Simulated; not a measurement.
Results of a calculation; reference values are marked as such.
All-electron atom: Ac XV in [Xe] 4f14 5d7. Code: a radial shooting solver on a logarithmic mesh with Libxc functionals. Model: Dirac Kohn-Sham, PBE, spin-unpolarised, spherical densities, finite nucleus; open shells are shared between the two j in proportion to 2j + 1; Fermi nuclear charge, rms radius 5.6697 fm.

Normalised radial functions P(r) = r R(r) (large component), r in bohr:

```
   r/bohr * 4f5/2, o 6p1/2 (the largest magnitude, 1.7, reaches the edge; | marks zero, & curves that meet)
0.0005648                             &
0.0007472                             &
0.0009966                             &
 0.001319                             &
 0.001759                             &
 0.002327                             &
 0.003104                             *o
 0.004107                             *o
 0.005477                             *o
 0.007247                             *o
 0.009666                             * o
  0.01279                             *  o
  0.01706                             *  o
  0.02257                             *   o
  0.02986                             *  o
  0.03983                             |* o
   0.0527                             o*
  0.07029                           o |  *
    0.093                        o    |     *
    0.124                         o   |          *
   0.1641                             o                 *
   0.2189                             |     o                 *
   0.2896                             |     o                    *
   0.3863                            o|                        *
   0.5111                    o        |                 *
   0.6817                     o       |         *
    0.902                             |  o*
    1.193                             |*             o
    1.592                             *              o
    2.106                             *      o
    2.809                             * o
    3.717                             &
```

4f5/2: eigenvalue -539.66 eV, 0 radial nodes, <r> = 0.374 bohr, 90 % of the charge inside 0.581 bohr. 6p1/2 (empty): eigenvalue -206.66 eV, 4 radial nodes at r = 0.0553, 0.163, 0.378, 0.843 bohr, <r> = 1.41 bohr, 90 % of the charge inside 1.95 bohr.

Run time: the calculation behind this took 0.16 s of wall time on one thread of Arm Neoverse V2. The host was shared with other jobs.
